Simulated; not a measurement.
Basis-set extrapolation for CH₈FNSi₂, SMILES `C[SiH2]N[SiH2]F` (PBE0-D4/def2-TZVP geometry, frozen core). Multiplicity 1, RHF reference.

```csv
,def2-TZVPP,def2-QZVPP
HF,-774.531698,-774.560285
MP2 correlation,-0.887717,-0.957565
CCSD(T) correlation,-0.970213,not run
```

Energies in hartree. Use E(X) = E(∞) + A·exp(−7.88·√X) for Hartree–Fock and E(X) = E(∞) + B·X^(−2.97) for correlation, with X = 3 and 4, and add CCSD(T) minus MP2 of the smaller set to the MP2 limit.

Question: What is the CCSD(T) energy at the basis-set limit?

Answer: HF limit: -774.560285 + (-0.028587) × 0.13774 = -774.56422. MP2 limit: -0.957565 + (-0.069848) × 0.74074 = -1.00930. Higher-order term: -0.970213 − (-0.887717) = -0.08250. Total: -775.65602 hartree, 96.7 kcal/mol below CCSD(T)/def2-TZVPP.

Wall-clock times of runs on this molecule (13 atoms): PBE0-D4/def2-TZVPP single point, 2.1 s; PBE0-D4/def2-TZVP vibrational analysis, 1.8 min. They ran on 4 threads of Intel Xeon Platinum 8581C. The hosts were shared, and the program was a development build.
